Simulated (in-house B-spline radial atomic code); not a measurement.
Successive ionisation energies of hassium; each step leads to the configuration of the next row (after the last: [Ne] 3s2 3p1). Dirac energy differences include first-order Breit, QED and recoil terms. NIST's values go from ground level to ground level; the uncertainty of those that are theory runs from under 0.1 % in few-electron ions to several per cent in heavy many-electron ones. Computed with a B-spline radial code for spherical atoms: Dirac-Hartree-Fock, average of the configuration, finite nuclei.

```csv
ion,configuration,ionisation energy (eV),tabulated value (eV),tabulated kind,computed minus tabulated (eV),highest orbital,largest mean radius (bohr)
Hs82+,[Ar] 3d8,11781.6,11610,tabulated theory,172,3d5/2,0.12311
Hs83+,[Ar] 3d7,11997.4,11830,tabulated theory,167,3d5/2,0.12263
Hs84+,[Ar] 3d6,12214.9,12040,tabulated theory,175,3d5/2,0.12215
Hs85+,[Ar] 3d5,12434.0,12250,tabulated theory,184,3d5/2,0.12168
Hs86+,[Ar] 3d4,12654.7,12910,tabulated theory,-255,3d5/2,0.12121
Hs87+,[Ar] 3d3,12877.1,13130,tabulated theory,-253,3d5/2,0.12074
Hs88+,[Ar] 3d2,13101.2,13400,tabulated theory,-299,3d5/2,0.12027
Hs89+,[Ar] 3d1,13326.9,13600,tabulated theory,-273,3d5/2,0.11981
Hs90+,[Ne] 3s2 3p6,15018.5,14200,tabulated theory,819,3p3/2,0.11934
Hs91+,[Ne] 3s2 3p5,15225.7,14400,tabulated theory,826,3p3/2,0.11887
Hs92+,[Ne] 3s2 3p4,15434.1,14600,tabulated theory,834,3p3/2,0.11843
Hs93+,[Ne] 3s2 3p3,15643.6,14800,tabulated theory,844,3p3/2,0.118
Hs94+,[Ne] 3s2 3p2,15854.1,17500,tabulated theory,-1646,3p3/2,0.11757
```

Where a p, d or f electron is removed, the computed value is a mean over both j, so it misses the tabulated one by a part of the spin-orbit splitting; averaging over terms and missing correlation add to the gap, relatively most at low charge.

Timing: 14 timed runs behind this took 0.31 to 0.87 s of wall time each (median 0.54 s), on one thread (processor not recorded).
